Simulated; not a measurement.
A geometry optimisation was started from the structure below. SiF2Cl2, start shape: square pyramidal cap; pre-relaxed with PBE/def2-TZVP. The geometry shown is the pre-relaxed one.

```xyz
5

Si     0.0837     0.0837     0.0111
F      1.7048     0.0873     0.1184
F      0.0873     1.7048     0.1184
Cl    -2.0020     0.1262    -0.1238
Cl     0.1262    -2.0020    -0.1238
```
Charge 0, spin multiplicity 1.

Question: Where does a relaxation with frozen-core MP2/def2-TZVP, restricted as run take it?

Answer: After 6 energy evaluations the energy has fallen by 0.48 kcal/mol and the intended bonds are there, in a shape that is square planar, trans Cl/F, Cl/F. The end point (C2v): first-order saddle, 186i cm⁻¹. The lowest imaginary mode moves mainly F2, F3. The symmetry of the start probably held the run here.
Followed downhill from there, the structure relaxes by a further 63.7 kcal/mol and now the bonds are those of the previous point, in a shape that is tetrahedral (now against before: Cl–Si 2.01 against 2.07 Å; sorted bond angles differing by up to 69°). The end point (C2v): minimum.

Final geometry:
Bond lengths (Å): Si1–F2 1.574, Si1–F3 1.574, Si1–Cl4 2.009, Si1–Cl5 2.009; angles (°): F2–Si1–F3 107.8, F2–Si1–Cl4 109.3, F2–Si1–Cl5 109.3, F3–Si1–Cl4 109.3, F3–Si1–Cl5 109.3, Cl4–Si1–Cl5 111.6.

Bonds are judged by distance (1.2 times the sum of covalent radii, 1.32 for bridging hydrogen, 1.5 where pieces are held stiffly; atoms across a flat four-ring of two O, N, S or halogen bridges, and doubly bridged s-block atoms, are not joined).
